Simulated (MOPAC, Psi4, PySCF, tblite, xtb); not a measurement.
Dimer H2S ··· C4H4S (SMILES S and c1ccsc1) at R = 3.70 Å between the centres of mass, closest contact 3.17 Å (lowest of the rigid-body minima from ten starts at GFN2-xTB). Geometry in Å and degrees:

```
C
C 1 1.3651
H 2 1.0774 1 128.22
H 1 1.0803 2 123.43 3 0.01
C 1 1.4224 4 124.02 2 -180.00
C 5 1.3651 1 112.56 4 179.99
H 6 1.0774 5 128.22 1 179.99
H 5 1.0803 6 123.42 7 -0.02
S 6 1.7183 7 120.29 5 179.98
H 9 3.1682 6 92.38 7 -95.21
S 10 1.3426 9 117.27 6 -50.73
H 11 1.3426 10 92.55 9 55.02
```

- GFN2-xTB (tblite)
- SAPT0/jun-cc-pVDZ, frozen core (Psi4)
- B3LYP/def2-TZVP, counterpoise-corrected (Psi4)
- B3LYP-D3(BJ)/def2-TZVP, counterpoise-corrected (Psi4)
- PBE/def2-TZVP, counterpoise-corrected (Psi4)
- PBE-D3(BJ)/def2-TZVP, counterpoise-corrected (Psi4)
- HF/aug-cc-pVDZ, counterpoise-corrected (Psi4)
- MP2/aug-cc-pVDZ = Psi4 with DF-MP2/aug-cc-pVDZ, frozen core, counterpoise-corrected
- SCS-MP2/aug-cc-pVDZ = DF-SCS-MP2/aug-cc-pVDZ, frozen core, counterpoise-corrected (Psi4)
- AM1, restricted, heats of formation (MOPAC)
- PM3, restricted, heats of formation (MOPAC)
- GFN1-xTB (xtb)
- RKS-B3LYP/6-31G* = PySCF with restricted B3LYP/6-31G*, spherical d, no counterpoise correction
- RHF/6-31G* = restricted Hartree-Fock/6-31G*, spherical d, no counterpoise correction (PySCF)
- RKS-B3LYP/3-21G = restricted B3LYP/3-21G, no counterpoise correction (PySCF 2.14.0)
- RHF/3-21G = PySCF 2.14.0 with restricted Hartree-Fock/3-21G, no counterpoise correction

Task: What interaction energy does each level give?

Result: 
```
method                  E_int / kJ/mol
----------------------  --------------
GFN2-xTB                         -8.96
B3LYP-D3(BJ)/def2-TZVP           -8.62
PBE-D3(BJ)/def2-TZVP             -8.08
MP2/aug-cc-pVDZ                  -7.79
GFN1-xTB                         -6.63
SAPT0/jun-cc-pVDZ                -5.56
SCS-MP2/aug-cc-pVDZ              -4.36
RKS-B3LYP/3-21G                  -2.81
RHF/3-21G                        -0.89
PBE/def2-TZVP                     0.11
RKS-B3LYP/6-31G*                  1.03
AM1                               3.42
RHF/6-31G*                        3.65
B3LYP/def2-TZVP                   4.67
PM3                               5.43
HF/aug-cc-pVDZ                    6.86
```
